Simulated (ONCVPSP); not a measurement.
I (Z = 53): ONCV pseudisation with PBEsol, scalar-relativistic reference atom.

ONCVPSP 4.0.1 input, shortened (lines: element, Z, core and valence counts, functional; n l f; lmax; l rc ep ncon nbas qcut; lloc lpopt rc5 dvloc0; l nproj debl; icmod fcfact rcfact), PBEsol, scalar-relativistic:

```
  I 53.00    8    3  -116133      upf
    1    0    2.00
    2    0    2.00
    2    1    6.00
    3    0    2.00
    3    1    6.00
    3    2   10.00
    4    0    2.00
    4    1    6.00
    4    2   10.00
    5    0    2.00
    5    1    4.50
    2
    0    1.75    0.00    3    6    4.70
    1    1.85    0.00    4    7    4.40
    2    0.95    0.00    3    6    9.70
    4    5    0.85    4.00
    0    2    0.30
    1    1    3.40
    2    2    1.70
    1    0.55    0.00
```

All-electron outer shells of the reference configuration (PBEsol, scalar-relativistic, ld1.x):

```tsv
shell	level (eV)	outermost node (bohr)	outermost maximum (bohr)
4s	-184.94	0.37	0.68
4p	-131.99	0.37	0.72
4d	-54.81	0.35	0.78
5s	-21.75	0.88	1.70
5p	-11.11	0.96	2.00
```

Q: Is a potential produced?

A: No. ONCVPSP 4.0.1 stopped with "ERROR pspot: first pseudo wave function has node, program will stop": the optimised pseudo-wave of the first projector has a node, so the radial equation cannot be inverted for a potential. It happened in the s channel.

Cost: the ONCVPSP run behind this lasted 0.17 s of wall time on one thread (processor not recorded).
